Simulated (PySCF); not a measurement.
Here is a job for PySCF.
```python
from pyscf import gto, scf, mp

mol = gto.Mole()
mol.atom = '''
    F    -0.00000000   -0.00000000   -0.70158239
    F     0.00000000    0.00000000    0.70158239
'''
mol.basis = 'aug-pcseg-1'
mol.verbose = 4
mol.build()

mf = scf.RHF(mol)
mf.kernel()

pt = mp.MP2(mf, frozen=2)
pt.kernel()
print('E(MP2) = %.10f' % pt.e_tot)
mf.analyze()
```

**Question.** Give the SCF-reference HOMO-LUMO gap at the level MP2/aug-pcseg-1.

**Answer.** 19.86 eV

**Question.** What total energy does MP2/aug-pcseg-1 give?

**Answer.** -199.0204 Eh

**Question.** Predict the SCF-reference HOMO energy from MP2/aug-pcseg-1.

**Answer.** -18.26 eV
